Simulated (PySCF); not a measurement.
These 5 structures share the formula C7H19NSi. Computed with PySCF 2.14.0, PBE0-D3(BJ)/def2-SVP geometry optimisation, gas phase. Energies are electronic, without zero-point or thermal terms, for one conformer each. No frequencies were run at this level. Point groups hold within 0.08 Å.

Question: Rank from lowest to highest electronic energy at this level (kJ/mol).
A. `[CH3:1][CH:2]([CH3:3])[C@H:4]([CH3:5])[SiH2:6][N:7]([CH3:8])[CH3:9]` with C1–C2–C4–C5 58°, C2–C4–Si6–N7 -47°, C4–Si6–N7–C8 145°
B. `[CH3:1][CH2:2][C@@H:3]([CH3:4])[N:5]([SiH3:6])[CH:7]([CH3:8])[CH3:9]` with C1–C2–C3–C4 177°, C2–C3–N5–Si6 -69°, C3–N5–C7–C8 -67°
C. `[CH3:1][CH:2]([CH3:3])[Si@@H:4]([NH2:5])[C:6]([CH3:7])([CH3:8])[CH3:9]` with C1–C2–Si4–N5 -44°, C2–Si4–N5–H -39° and -174°
D. `[CH3:1][CH:2]([CH3:3])[N:4]([SiH3:5])[C:6]([CH3:7])([CH3:8])[CH3:9]` with C1–C2–N4–Si5 71°
E. `[CH3:1][SiH2:2][N:3]([CH:4]([CH3:5])[CH3:6])[CH:7]([CH3:8])[CH3:9]` with C1–Si2–N3–C4 102°, Si2–N3–C4–C5 71°, Si2–N3–C7–C8 -121°

Answer: C (0.0), E (45.9), A (78.6), B (84.1), D (90.7).

As drawn, the lowest has an N–H bond and an Si–C bond, which the highest lacks. Neighbours about 10 kJ/mol apart or less (CC(C)[C@H](C)[SiH2]N(C)C and CC[C@@H](C)N([SiH3])C(C)C; CC[C@@H](C)N([SiH3])C(C)C and CC(C)N([SiH3])C(C)(C)C) can change places with a better method, another conformer or zero-point energy.

| SMILES | E (Eh) | E rel (kJ/mol) | dipole (D) | point group | A, B, C (MHz) |
| --- | --- | --- | --- | --- | --- |
| CC(C)[Si@@H](N)C(C)(C)C | -621.63786 | 0.0 | 0.72 | C1 | 1906, 876.5, 828.9 |
| C[SiH2]N(C(C)C)C(C)C | -621.62037 | 45.9 | 1.05 | C1 | 1325, 1132, 869.1 |
| CC(C)[C@H](C)[SiH2]N(C)C | -621.60792 | 78.6 | 0.81 | C1 | 1878, 798.0, 733.3 |
| CC[C@@H](C)N([SiH3])C(C)C | -621.60581 | 84.1 | 1.16 | C1 | 1337, 1086, 945.5 |
| CC(C)N([SiH3])C(C)(C)C | -621.60329 | 90.7 | 1.37 | C1 | 1563, 1123, 923.4 |

Q: How do the relative energies change in single points at PBE0/pcSseg-1 (no added dispersion term) on the same geometries?

A: 
```tsv
SMILES	PBE0-D3(BJ)/def2-SVP (kJ/mol)	PBE0/pcSseg-1 (kJ/mol)	shift
CC(C)[Si@@H](N)C(C)(C)C	0.0	0.0	0.0
C[SiH2]N(C(C)C)C(C)C	45.9	50.3	+4.4
CC(C)[C@H](C)[SiH2]N(C)C	78.6	81.4	+2.8
CC[C@@H](C)N([SiH3])C(C)C	84.1	93.6	+9.5
CC(C)N([SiH3])C(C)(C)C	90.7	99.0	+8.3
```

Each column counts from its own lowest isomer. The order is unchanged; the largest shift is 9.5 kJ/mol.

Q: As an exercise, what shares would exp(−E/RT) give at 2000 K from these electronic energies alone (no entropy, no degeneracies)?

A: RT = 16.629 kJ/mol: CC(C)[Si@@H](N)C(C)(C)C 92.4 %, C[SiH2]N(C(C)C)C(C)C 5.8 %, CC(C)[C@H](C)[SiH2]N(C)C 0.8 %, CC[C@@H](C)N([SiH3])C(C)C 0.6 %, CC(C)N([SiH3])C(C)(C)C 0.4 %.

Wall time of the runs with 28 atoms in the input: PBE0/pcSseg-1 NMR shielding (5 runs), 67 s to 3 min each; PBE0-D3(BJ)/def2-SVP geometry optimisation (5 runs), 3.3 to 21 min each. They ran on one thread of Arm Neoverse N1 or Intel Xeon at 2.5 GHz (where recorded). This isn't a like-for-like benchmark. Some hosts were shared with other jobs, which can slow a run.
